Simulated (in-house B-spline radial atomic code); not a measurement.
Whole-atom quantities along the 70-electron series, configuration [Xe] 4f14 5d2. Breit and QED terms are first order and not part of the total energy; the density at the nucleus is averaged over the nuclear charge. Computed with a radial B-spline atomic code at the basis-set limit: Dirac-Hartree-Fock, average of the configuration, finite nuclei.

For ions that NIST doesn't list, the configuration is carried over from the isoelectronic series.

```tsv
ion	Z	E/Z² (Eh)	Σ<r²> (bohr²)	n(0)/Z³ (bohr⁻³)	Lamb diamagnetic shielding (ppm)	repulsion over attraction	Breit energy (eV)	vacuum polarisation (eV)	Dirac less non-relativistic energy (Eh)
Es29+	99	-3.429	7.903	9.9451	15480.7	0.11233	1299.59	-338.83	-3407.99
Fm30+	100	?	?	?	?	?	?	?	?
Md31+	101	-3.4686	7.3478	11.04	16059.3	0.10959	1400.22	-384.86	-3762.45
No32+	102	-3.4886	7.0917	11.662	16358.3	0.10822	1453	-410.36	-3951.93
Lr33+	103	-3.5088	6.8485	12.264	16663.3	0.10686	1507.42	-437.36	-4149.47
Rf34+	104	-3.5292	6.6174	12.971	16976.2	0.1055	1563.67	-466.55	-4356.44
Db35+	105	-3.5498	6.3975	13.728	17296.8	0.10414	1621.76	-497.81	-4572.78
Sg36+	106	-3.5706	6.1881	14.539	17625.4	0.10278	1681.77	-531.32	-4798.94
Bh37+	107	-3.5917	5.9884	15.408	17962.5	0.10142	1743.76	-567.26	-5035.37
Hs38+	108	-3.613	5.7979	16.372	18309.1	0.10006	1807.87	-605.99	-5282.84
Mt39+	109	-3.6346	5.616	17.261	18663.1	0.098711	1873.97	-646.76	-5540.28
Ds40+	110	-3.6564	5.4422	18.26	19027.7	0.097358	1942.36	-690.78	-5809.85
Rg41+	111	?	?	?	?	?	?	?	?
Cn42+	112	-3.7011	5.1167	20.613	19791.3	0.09464	2086.44	-789.7	-6387.78
Fl44+	114	-3.7472	4.818	23.287	20602.6	0.091919	2240.78	-903.96	-7019.84
Mc45+	115	-3.7709	4.6777	24.841	21029.2	0.09055	2322.22	-968.22	-7358.69
Lv46+	116	?	?	?	?	?	?	?	?
Ts47+	117	-3.8196	4.4137	28.212	21925.5	0.08781	2494.05	-1111.53	-8083.71
Og48+	118	-3.8446	4.2894	30.13	22398.5	0.086432	2584.88	-1192.09	-8472.43
```

Fill in the row of Fm30+.

E/Z² (Eh): -3.4487; Σ<r²> (bohr²): 7.6179; n(0)/Z³ (bohr⁻³): 10.458; Lamb diamagnetic shielding (ppm): 15766.7; repulsion over attraction: 0.11096; Breit energy (eV): 1349.1; vacuum polarisation (eV): -361.01; Dirac less non-relativistic energy (Eh): -3581.18.

Fill in the row of Rg41+.

E/Z² (Eh): -3.6786; Σ<r²> (bohr²): 5.2759; n(0)/Z³ (bohr⁻³): 19.422; Lamb diamagnetic shielding (ppm): 19404.3; repulsion over attraction: 0.095998; Breit energy (eV): 2013.21; vacuum polarisation (eV): -738.62; Dirac less non-relativistic energy (Eh): -6092.59.

Fill in the row of Lv46+.

E/Z² (Eh): -3.795; Σ<r²> (bohr²): 4.5431; n(0)/Z³ (bohr⁻³): 26.436; Lamb diamagnetic shielding (ppm): 21469.1; repulsion over attraction: 0.089184; Breit energy (eV): 2406.53; vacuum polarisation (eV): -1036.95; Dirac less non-relativistic energy (Eh): -7712.58.

With what power of Z does the column «Σ<r²> (bohr²)» change over this range?

A fit of the logarithm of its size against log Z from Z = 99 to 118 has slope -3.47. Unscreened non-relativistic hydrogenic orbitals would give -2.

Run times: 38 timed runs behind this took 0.07 to 1.8 s of wall time each (median 0.48 s), on one thread (processor not recorded).
